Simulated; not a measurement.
Reactions of Cl2GeH4OSi (`[OH][Ge]([SiH3])([Cl])[Cl]`).

Gas-phase electronic energies from the program, PBE0-D4/def2-TZVP geometries. CBS: MP2 limit from def2 TZ/QZ plus the TZ coupled-cluster correction, frozen cores. This one scheme is used for every species. DFT in def2-TZVPP. Open shells (•) are unrestricted, without spin–orbit coupling. For Ge outer-core shells are correlated without core-valence functions, which leaves a few kJ/mol of doubt a bond. Scalar relativity is left out up to krypton. Each species was taken in one conformer, which may not be the lowest.

```csv
reaction,CCSD(T)/CBS(def2) (kcal/mol)
`[OH][Ge]([SiH3])([Cl])[Cl]` + H₂O → `[OH][Ge]([OH])([Cl])[Cl]` + SiH₄,-2.0
`[OH][Ge]([SiH3])([Cl])[Cl]` → `[OH][Ge]([Cl])[Cl]`• + `[SiH3]`•,78.1
`[OH][Ge]([SiH3])([Cl])[Cl]` → `[Cl][Ge][Cl]` + `O[SiH3]`,5.9
`[OH][Ge]([SiH3])([Cl])[Cl]` + `[CH3][Al]([OH])[OH]` → `[CH3][Al]([OH])[O][SiH3]` + `[OH][GeH]([Cl])[Cl]`,?
`[OH][Ge]([SiH3])([Cl])[Cl]` + HCl → `[SiH3][Ge]([Cl])([Cl])[Cl]` + H₂O,-8.2
`[OH][Ge]([SiH3])([Cl])[Cl]` + CH₃OH → `C[O][Ge]([OH])([SiH3])[Cl]` + HCl,8.0
`[OH][Ge]([SiH3])([Cl])[Cl]` + `NC(N)O` → `NC(O)N[SiH3]` + `[OH][GeH]([Cl])[Cl]`,?
`[OH][Ge]([SiH3])([Cl])[Cl]` + `C[SiH2]O` → `C[SiH2]O[SiH3]` + `[OH][GeH]([Cl])[Cl]`,-19.2
`[OH][Ge]([SiH3])([Cl])[Cl]` + `C=CS` → `[SiH3]/C=C\S` + `[OH][GeH]([Cl])[Cl]`,?
`[OH][Ge]([SiH3])([Cl])[Cl]` + `ClBCl` → `[SiH3]B(Cl)Cl` + `[OH][GeH]([Cl])[Cl]`,10.0
```

Question: Fill in the missing values. (Estimate.)

Answer: the program gave: `[OH][Ge]([SiH3])([Cl])[Cl]` + `[CH3][Al]([OH])[OH]` → `[CH3][Al]([OH])[O][SiH3]` + `[OH][GeH]([Cl])[Cl]`: -20.3 kcal/mol; `[OH][Ge]([SiH3])([Cl])[Cl]` + `NC(N)O` → `NC(O)N[SiH3]` + `[OH][GeH]([Cl])[Cl]`: -4.9 kcal/mol; `[OH][Ge]([SiH3])([Cl])[Cl]` + `C=CS` → `[SiH3]/C=C\S` + `[OH][GeH]([Cl])[Cl]`: +5.7 kcal/mol.

Largest T1 diagnostic: 0.015, for `[SiH3]`•.

Wall-clock times of runs on species here (2 to 13 atoms): PBE0-D4/def2-TZVPP single point (23 runs), 0.2 to 10 s each on 2 to 4 threads, plus one NVIDIA H100 GPU for one of the runs; PBE0-D4/def2-TZVP vibrational analysis (22 runs), 0.8 s to 6.1 min each on 2 to 4 threads. They ran on various AMD EPYC, Arm Neoverse and Intel Xeon processors (where recorded). Some hosts and some GPUs were shared, so the times are rough. The program was a development build.
